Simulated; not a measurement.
All-electron atom: Hs in [Rn] 5f12 6d9 7s1 (not the ground configuration).

Method: scalar-relativistic Kohn-Sham, LDA (Slater exchange, Perdew-Wang correlation), spin-polarised, spherical densities, finite nucleus; open shells are filled with parallel spins first (spin-orbit coupling, left out, can overturn this in heavy ions); Fermi nuclear charge, rms radius 5.97 fm (estimated from 0.836 A^(1/3) + 0.57 fm); computed with a radial shooting solver on a logarithmic mesh with Libxc functionals.

Energy parts (hartree):
| part | energy |
|---|---|
| total | -42501.9505 |
| kinetic | 54562.7182 |
| electron-nucleus | -111736.4568 |
| Hartree | 15287.5214 |
| exchange-correlation | -615.7334 |

Orbitals (lengths in bohr, moments of r in powers of bohr; <r^-3> diverges for s and p1/2):
| orbital | occ. | eigenvalue (hartree) | <r^-3> | <r> | <r^2> | <r^4> |
|---|---|---|---|---|---|---|
| 1s up | 1 | -6394.873 | - | 0.01052 | 0.0001600 | 7.859e-08 |
| 1s down | 1 | -6394.873 | - | 0.01052 | 0.0001600 | 7.859e-08 |
| 2s up | 1 | -1279.118 | - | 0.04411 | 0.002337 | 9.814e-06 |
| 2s down | 1 | -1279.115 | - | 0.04411 | 0.002337 | 9.814e-06 |
| 2p up | 3 | -986.2391 | 97360 | 0.04360 | 0.002341 | 0.00001108 |
| 2p down | 3 | -986.2364 | 97360 | 0.04360 | 0.002341 | 0.00001108 |
| 3s up | 1 | -339.5150 | - | 0.1147 | 0.01513 | 0.0003474 |
| 3s down | 1 | -339.4971 | - | 0.1147 | 0.01513 | 0.0003474 |
| 3p up | 3 | -260.9193 | 25210 | 0.1232 | 0.01765 | 0.0004878 |
| 3p down | 3 | -260.9000 | 25210 | 0.1232 | 0.01765 | 0.0004877 |
| 3d up | 5 | -209.2839 | 2336 | 0.1133 | 0.01498 | 0.0003892 |
| 3d down | 5 | -209.2674 | 2337 | 0.1133 | 0.01498 | 0.0003892 |
| 4s up | 1 | -95.10078 | - | 0.2450 | 0.06779 | 0.006546 |
| 4s down | 1 | -95.08678 | - | 0.2450 | 0.06779 | 0.006546 |
| 4p up | 3 | -69.61475 | 7196 | 0.2721 | 0.08406 | 0.01021 |
| 4p down | 3 | -69.60167 | 7195 | 0.2721 | 0.08405 | 0.01020 |
| 4d up | 5 | -49.95988 | 625.5 | 0.2809 | 0.09062 | 0.01242 |
| 4d down | 5 | -49.94538 | 625.6 | 0.2809 | 0.09059 | 0.01241 |
| 4f up | 7 | -31.14627 | 146.5 | 0.2679 | 0.08285 | 0.01162 |
| 4f down | 7 | -31.12712 | 146.5 | 0.2678 | 0.08282 | 0.01160 |
| 5s up | 1 | -23.98207 | - | 0.4867 | 0.2648 | 0.09726 |
| 5s down | 1 | -23.93305 | - | 0.4864 | 0.2646 | 0.09711 |
| 5p up | 3 | -15.55006 | 2012 | 0.5585 | 0.3499 | 0.1724 |
| 5p down | 3 | -15.49229 | 2015 | 0.5583 | 0.3497 | 0.1722 |
| 5d up | 5 | -8.49175 | 152.8 | 0.6326 | 0.4532 | 0.3016 |
| 5d down | 5 | -8.43054 | 152.9 | 0.6325 | 0.4532 | 0.3017 |
| 5f up | 7 | -1.97677 | 24.78 | 0.7779 | 0.7067 | 0.8570 |
| 5f down | 5 | -1.91683 | 24.75 | 0.7789 | 0.7089 | 0.8643 |
| 6s up | 1 | -4.11718 | - | 1.007 | 1.130 | 1.798 |
| 6s down | 1 | -4.06702 | - | 1.008 | 1.132 | 1.806 |
| 6p up | 3 | -1.89675 | 385.5 | 1.258 | 1.777 | 4.645 |
| 6p down | 3 | -1.85405 | 383.7 | 1.260 | 1.781 | 4.666 |
| 6d up | 5 | -0.23971 | 14.51 | 1.956 | 4.528 | 39.05 |
| 6d down | 4 | -0.20298 | 14.29 | 1.979 | 4.664 | 42.87 |
| 7s up | 1 | -0.29969 | - | 2.709 | 8.333 | 110.1 |
| 7s down | 0 | -0.26730 | - | 2.759 | 8.679 | 121.8 |

The highest occupied level is 6d down at -5.523 eV. The configuration is held as typed, so some empty levels lie below it. The spin density at the nucleus is 998 e/bohr^3 (1s 3, 2s -7, 3s -23, 4s 17, 5s -61, 6s 38, 7s 1032). Spin moment in Bohr magnetons: 4. The density falls to 0.001 e/bohr^3 at r = 4.46 bohr. Summed over all electrons, <r^2> = 81.23 bohr^2, which gives a Langevin (diamagnetic) susceptibility term of -64.3 x 10^-6 cm^3/mol. The electron density at the nucleus is 2.807e+07 e/bohr^3 (large components only).

The calculation behind this took 0.28 s of wall time on one thread (processor not recorded).
